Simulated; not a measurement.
Program: an electronic-structure code. Geometries: PBE0-D4/def2-TZVP. ΔE: electronic, gas phase. CCSD(T)/CBS adds triple-zeta CCSD(T) − MP2 to the extrapolated MP2 energy (def2 sets, frozen cores). This one scheme is used for every species. DFT in def2-TZVPP. Each species was taken in one conformer, which may not be the lowest.

`C[Si](C)(N)F` → `CC` + `N[Si]F`  (silylene formation by 1,1-elimination)

(1) Is it downhill or uphill in electronic energy at CCSD(T)/CBS, and by how much? (Best estimate.)

(2) What do these levels give: r2SCANh-D4, ωB97X-V, r2SCAN0, MP2/def2-TZVPP, CCSD/def2-TZVPP, CCSD/CBS(def2)? (An estimate is asked.)

Largest T1 diagnostic among the species: 0.014.

Answers

(1) Computed: Uphill: ΔE = +2.03 eV.

(2) The calculation gave: r2SCANh-D4 2.20, ωB97X-V 2.08, r2SCAN0 2.20, MP2/def2-TZVPP 2.12, CCSD/def2-TZVPP 1.96, CCSD/CBS(def2) 2.01 eV.

Leaving LDA and LC-ωPBE aside and taking each functional with its dispersion term where it has one, the values, not all of them listed here, spread over 0.50 eV, from BLYP-D4 to r2SCAN0-D4. LDA lies +0.36 eV from PBE without D4. From PBE to PBE0 (25 % exact exchange), in def2-TZVPP and without D4, ΔE moves by +0.18 eV.

Wall-clock times of runs on species here (5 to 13 atoms): BLYP-D4/def2-TZVPP single point (3 runs), 0.6 to 1.8 s each; PBE0-D4/def2-TZVP vibrational analysis (3 runs), 20 s to 2.5 min each. They ran on 2 to 4 threads of Intel Xeon at 2.8 GHz (where recorded). Some hosts were shared, and the program was a development build.
